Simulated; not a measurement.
# Nudged elastic band run: AlBClH$_{6}$NOSi

input.yaml

```yaml
crystal:
  periodic: [false, false, false]
  atoms:
    - { symbol: "N", position_ang: [1.320965, -1.887353, 0.240073] }
    - { symbol: Si, position_ang: [1.098238, -0.220516, 0.624488] }
    - { symbol: Cl, position_ang: [-0.649864, 0.052732, 2.053709] }
    - { symbol: B, position_ang: [0.098314, 0.889311, -0.796472] }
    - { symbol: O, position_ang: [0.80284, 1.490763, -1.784825] }
    - { symbol: Al, position_ang: [-1.934614, 0.786073, -0.04542] }
    - { symbol: H, position_ang: [1.691866, -2.533835, 0.932356] }
    - { symbol: H, position_ang: [0.651067, -2.35567, -0.365433] }
    - { symbol: H, position_ang: [2.235874, 0.174448, 1.510468] }
    - { symbol: H, position_ang: [0.241873, 2.008063, -2.382855] }
    - { symbol: H, position_ang: [-2.75316, -0.546322, -0.387958] }
    - { symbol: H, position_ang: [-2.726398, 2.087207, 0.435968] }
basis:
  gaussian: { orbitals: cc-pVDZ }
hamiltonian:
  xc: b3lyp
  dispersion: d4
neb:
  order_check: false
  images: 7
  f_tol: 0.03
  max_iterations: 29
  final_atoms:
    - { symbol: "N", position_ang: [0.99999942, -1.4625414, 0.59809046] }
    - { symbol: Si, position_ang: [1.61412253, 0.51048666, 0.7752883] }
    - { symbol: Cl, position_ang: [-0.3168673, 0.8835569, 2.09338412] }
    - { symbol: B, position_ang: [0.32812809, 1.06030918, -0.82288833] }
    - { symbol: O, position_ang: [0.8774869, 1.66124191, -1.91396035] }
    - { symbol: Al, position_ang: [-1.60476231, 0.55652428, -0.0223577] }
    - { symbol: H, position_ang: [1.50245643, -1.94649894, -0.15300402] }
    - { symbol: H, position_ang: [-0.01742696, -1.52786142, 0.39211416] }
    - { symbol: H, position_ang: [1.18259506, -1.97843862, 1.46320981] }
    - { symbol: H, position_ang: [0.21166117, 1.96085152, -2.55176581] }
    - { symbol: H, position_ang: [-1.69147243, -1.07630642, 0.05863684] }
    - { symbol: H, position_ang: [-3.00891959, 1.30357736, 0.11735152] }
  initial_path:
    images:
      - { positions_ang: [[1.320965, -1.887353, 0.240073], [1.098238, -0.220516, 0.624488], [-0.649864, 0.052732, 2.053709], [0.098314, 0.889311, -0.796472], [0.80284, 1.490763, -1.784825], [-1.934614, 0.786073, -0.04542], [1.691866, -2.533835, 0.932356], [0.651067, -2.35567, -0.365433], [2.235874, 0.174448, 1.510468], [0.241873, 2.008063, -2.382855], [-2.75316, -0.546322, -0.387958], [-2.726398, 2.087207, 0.435968]] }
      - { positions_ang: [[1.27965528, -1.85510789, 0.29006012], [1.10302294, -0.16229189, 0.68789901], [-0.38844407, 0.09729126, 2.24764895], [0.08624138, 0.92554386, -0.6798756], [0.7364672, 1.64109281, -1.62640094], [-1.95945303, 0.73408122, -0.14853286], [1.62197567, -2.34204157, 0.55589], [0.52574606, -2.2710748, -0.15549676], [2.19465449, -0.09413099, 1.34521824], [0.38727941, 1.9217952, -2.27485887], [-2.725623, -0.56471738, -0.17740932], [-2.78452132, 1.91446115, -0.03004297]] }
      - { positions_ang: [[1.23834555, -1.82286278, 0.34004724], [1.10780789, -0.10406777, 0.75131002], [-0.12702414, 0.14185053, 2.4415889], [0.07416877, 0.96177673, -0.5632792], [0.6700944, 1.79142263, -1.46797687], [-1.98429207, 0.68208944, -0.25164572], [1.55208533, -2.15024814, 0.17942401], [0.40042512, -2.18647959, 0.05443948], [2.15343497, -0.36270998, 1.17996848], [0.53268581, 1.8355274, -2.16686275], [-2.69808599, -0.58311276, 0.03313935], [-2.84264464, 1.74171531, -0.49605394]] }
      - { positions_ang: [[1.19703583, -1.79061767, 0.39003435], [1.11259283, -0.04584366, 0.81472102], [0.13439579, 0.18640979, 2.63552885], [0.06209615, 0.99800959, -0.4466828], [0.6037216, 1.94175244, -1.30955281], [-2.0091311, 0.63009766, -0.35475857], [1.482195, -1.95845472, -0.19704199], [0.27510418, -2.10188439, 0.26437572], [2.11221546, -0.63128897, 1.01471872], [0.67809222, 1.7492596, -2.05886662], [-2.67054899, -0.60150814, 0.24368803], [-2.90076796, 1.56896946, -0.96206491]] }
      - { positions_ang: [[1.15572611, -1.75837256, 0.44002147], [1.11737777, 0.01238045, 0.87813203], [0.39581572, 0.23096906, 2.8294688], [0.05002353, 1.03424246, -0.3300864], [0.53734879, 2.09208226, -1.15112875], [-2.03397014, 0.57810588, -0.45787143], [1.41230467, -1.76666129, -0.57350798], [0.14978324, -2.01728919, 0.47431197], [2.07099594, -0.89986796, 0.84946897], [0.82349863, 1.6629918, -1.95087049], [-2.64301199, -0.61990352, 0.4542367], [-2.95889128, 1.39622362, -1.42807588]] }
      - { positions_ang: [[1.11679443, -1.68441477, 0.47953872], [1.24156396, 0.136907, 0.8524211], [0.21764496, 0.39411602, 2.64544763], [0.11954967, 1.04075914, -0.45328688], [0.62238332, 1.98437217, -1.34183665], [-1.92666818, 0.57271048, -0.348993], [1.43484261, -1.8116207, -0.46838199], [0.10798069, -1.89493224, 0.45376251], [1.84889572, -1.16951062, 1.00290418], [0.67053926, 1.73745673, -2.10109432], [-2.4051271, -0.73400424, 0.35533674], [-2.97139836, 1.37306205, -1.04171903]] }
      - { positions_ang: [[1.07786276, -1.61045698, 0.51905597], [1.36575015, 0.26143356, 0.82671017], [0.03947421, 0.55726298, 2.46142646], [0.18907581, 1.04727582, -0.57648736], [0.70741785, 1.87666208, -1.53254455], [-1.81936623, 0.56731508, -0.24011457], [1.45738055, -1.85658012, -0.363256], [0.06617814, -1.7725753, 0.43321306], [1.6267955, -1.43915329, 1.15633939], [0.5175799, 1.81192166, -2.25131815], [-2.16724221, -0.84810497, 0.25643677], [-2.98390544, 1.34990049, -0.65536218]] }
      - { positions_ang: [[1.03893109, -1.53649919, 0.55857322], [1.48993634, 0.38596011, 0.80099923], [-0.13869654, 0.72040994, 2.27740529], [0.25860195, 1.0537925, -0.69968785], [0.79245237, 1.76895199, -1.72325245], [-1.71206427, 0.56191968, -0.13123613], [1.47991849, -1.90153953, -0.25813001], [0.02437559, -1.65021836, 0.41266361], [1.40469528, -1.70879595, 1.3097746], [0.36462054, 1.88638659, -2.40154198], [-1.92935732, -0.96220569, 0.15753681], [-2.99641251, 1.32673892, -0.26900533]] }
      - { positions_ang: [[0.99999942, -1.4625414, 0.59809046], [1.61412253, 0.51048666, 0.7752883], [-0.3168673, 0.8835569, 2.09338412], [0.32812809, 1.06030918, -0.82288833], [0.8774869, 1.66124191, -1.91396035], [-1.60476231, 0.55652428, -0.0223577], [1.50245643, -1.94649894, -0.15300402], [-0.01742696, -1.52786142, 0.39211416], [1.18259506, -1.97843862, 1.46320981], [0.21166117, 1.96085152, -2.55176581], [-1.69147243, -1.07630642, 0.05863684], [-3.00891959, 1.30357736, 0.11735152]] }
```

Command:

```bash
$ dft run input.yaml --threads 2 --pin off --max-ram 3072MiB --backend cpu --events-out ev --progress --plain --runs-dir out
```

Output, in part (warnings, iteration lines):

```
NEB end point (image 0): max|allowed force component| = 1.061e-2 eV/Å (the criterion of neb.relax_end_points is 1.000e-2)
NEB end point (image 8): max|allowed force component| = 1.953e-2 eV/Å (the criterion of neb.relax_end_points is 1.000e-2)
NEB iter   1: max|band force component| = 1.335e2 eV/Å  barrier→ = 34.4439 eV  barrier← = 33.4934 eV  Δτ_max = 0.1976 Å  (278 SCF iters)
NEB iter   2: max|band force component| = 2.473e1 eV/Å  barrier→ = 5.5640 eV  barrier← = 4.6136 eV  Δτ_max = 0.1950 Å  (248 SCF iters)
NEB iter   3: max|band force component| = 1.618e1 eV/Å  barrier→ = 3.1177 eV  barrier← = 2.1673 eV  Δτ_max = 0.1972 Å  (244 SCF iters)
NEB iter   4: max|band force component| = 7.649e0 eV/Å  barrier→ = 2.8628 eV  barrier← = 1.9123 eV  Δτ_max = 0.1984 Å  (239 SCF iters)
NEB iter   5: max|band force component| = 4.523e0 eV/Å  barrier→ = 2.7348 eV  barrier← = 1.7843 eV  Δτ_max = 0.2000 Å  (243 SCF iters)
NEB iter   6: max|band force component| = 3.064e0 eV/Å  barrier→ = 2.7418 eV  barrier← = 1.7913 eV  Δτ_max = 0.1979 Å  (232 SCF iters)
NEB iter   7: max|band force component| = 2.853e0 eV/Å  barrier→ = 2.3196 eV  barrier← = 1.3691 eV  Δτ_max = 0.2000 Å  (222 SCF iters)
NEB iter   8: max|band force component| = 1.315e0 eV/Å  barrier→ = 1.9230 eV  barrier← = 0.9725 eV  Δτ_max = 0.1980 Å  (215 SCF iters)
NEB iter   9: max|band force component| = 9.619e-1 eV/Å  barrier→ = 1.7549 eV  barrier← = 0.8045 eV  Δτ_max = 0.1760 Å  (212 SCF iters)
NEB iter  10: max|band force component| = 5.348e-1 eV/Å  barrier→ = 1.6926 eV  barrier← = 0.7422 eV  Δτ_max = 0.2000 Å  (214 SCF iters)
NEB iter  11: max|band force component| = 8.793e-1 eV/Å  barrier→ = 1.7470 eV  barrier← = 0.7965 eV  Δτ_max = 0.1011 Å  (211 SCF iters)
NEB iter  12: max|band force component| = 5.253e-1 eV/Å  barrier→ = 1.9440 eV  barrier← = 0.9935 eV  Δτ_max = 0.1011 Å  (215 SCF iters)
NEB iter  13: max|band force component| = 8.379e-1 eV/Å  barrier→ = 2.2805 eV  barrier← = 1.3300 eV  Δτ_max = 0.0502 Å  (217 SCF iters)
NEB iter  14: max|band force component| = 2.286e0 eV/Å  barrier→ = 2.4484 eV  barrier← = 1.4979 eV  CI = image 4  Δτ_max = 0.1009 Å  (217 SCF iters)
NEB iter  15: max|band force component| = 2.168e0 eV/Å  barrier→ = 2.2858 eV  barrier← = 1.3353 eV  CI = image 4  Δτ_max = 0.1996 Å  (217 SCF iters)
NEB iter  16: max|band force component| = 1.769e0 eV/Å  barrier→ = 2.2062 eV  barrier← = 1.2558 eV  CI = image 4  Δτ_max = 0.2000 Å  (212 SCF iters)
NEB iter  17: max|band force component| = 1.817e0 eV/Å  barrier→ = 2.2311 eV  barrier← = 1.2806 eV  CI = image 4  Δτ_max = 0.2000 Å  (213 SCF iters)
NEB iter  18: max|band force component| = 1.850e0 eV/Å  barrier→ = 2.3248 eV  barrier← = 1.3744 eV  CI = image 4  Δτ_max = 0.2000 Å  (210 SCF iters)
NEB iter  19: max|band force component| = 2.024e0 eV/Å  barrier→ = 2.3944 eV  barrier← = 1.4440 eV  CI = image 4  Δτ_max = 0.2000 Å  (211 SCF iters)
NEB iter  20: max|band force component| = 2.336e0 eV/Å  barrier→ = 2.6279 eV  barrier← = 1.6775 eV  CI = image 4  Δτ_max = 0.2000 Å  (217 SCF iters)
NEB iter  21: max|band force component| = 2.136e0 eV/Å  barrier→ = 3.0528 eV  barrier← = 2.1024 eV  CI = image 4  Δτ_max = 0.2000 Å  (226 SCF iters)
NEB iter  22: max|band force component| = 9.712e-1 eV/Å  barrier→ = 3.5926 eV  barrier← = 2.6421 eV  CI = image 4  Δτ_max = 0.2000 Å  (217 SCF iters)
NEB iter  23: max|band force component| = 1.723e0 eV/Å  barrier→ = 3.3337 eV  barrier← = 2.3832 eV  CI = image 4  Δτ_max = 0.1005 Å  (214 SCF iters)
NEB iter  24: max|band force component| = 1.528e0 eV/Å  barrier→ = 3.2546 eV  barrier← = 2.3041 eV  CI = image 4  Δτ_max = 0.1993 Å  (210 SCF iters)
NEB iter  25: max|band force component| = 1.277e0 eV/Å  barrier→ = 3.0468 eV  barrier← = 2.0963 eV  CI = image 4  Δτ_max = 0.2000 Å  (216 SCF iters)
NEB iter  26: max|band force component| = 1.060e0 eV/Å  barrier→ = 2.8775 eV  barrier← = 1.9270 eV  CI = image 4  Δτ_max = 0.2000 Å  (215 SCF iters)
NEB iter  27: max|band force component| = 8.406e-1 eV/Å  barrier→ = 2.7340 eV  barrier← = 1.7835 eV  CI = image 4  Δτ_max = 0.1985 Å  (216 SCF iters)
NEB iter  28: max|band force component| = 7.710e-1 eV/Å  barrier→ = 2.5925 eV  barrier← = 1.6420 eV  CI = image 4  Δτ_max = 0.1985 Å  (213 SCF iters)
NEB iter  29: max|band force component| = 7.130e-1 eV/Å  barrier→ = 2.4747 eV  barrier← = 1.5242 eV  CI = image 4  Δτ_max = 0.1985 Å  (213 SCF iters)
Error: NEB band did not converge after 29 iterations: max|band force component| = 7.13e-1 eV/Å (threshold 3.0e-2); raise `neb.max_iterations` in a new run, which can start from the last band evaluated (`neb.initial_path`, with `crystal.atoms` and `neb.final_atoms` set to its first and last images), …
```

The run ended unconverged. The band didn't meet its force threshold, so its energies are provisional: the largest band force was still 0.71 eV/Å, and over the last iterations the top moved between 2.47 and 2.73 eV. Neighbouring images lie up to 2.5 Å apart, so the band is torn or far too coarse. Inner images lie below an end point, which means an intermediate or an end that isn't the lowest structure nearby. The orbitals stay closed-shell, which can raise the energy where a bond breaks towards radicals; this wasn't checked here.

Final band (atoms are numbered from 1 in the order of the input):

| image | path coordinate (Å) | energy (eV) | Si2–H9 (Å) | N1–H9 (Å) |
| --- | --- | --- | --- | --- |
| 0 | 0.00 | 0.00 | 1.50 | 2.59 |
| 1 | 2.51 | 0.21 | 1.49 | 2.60 |
| 2 | 5.03 | 0.27 | 1.50 | 2.59 |
| 3 | 7.54 | -0.18 | 1.52 | 2.84 |
| 4 | 10.02 | 2.47 | 1.65 | 1.33 |
| 5 | 12.06 | 1.57 | 2.65 | 1.02 |
| 6 | 14.11 | 1.23 | 2.65 | 1.02 |
| 7 | 16.16 | 1.03 | 2.64 | 1.02 |
| 8 | 18.21 | 0.95 | 2.62 | 1.02 |

Time of the run: 14 min on 2 threads of AMD EPYC 7R43 64-Core Processor (Zen 3), with other jobs on the host, peak memory 0.35 GiB.
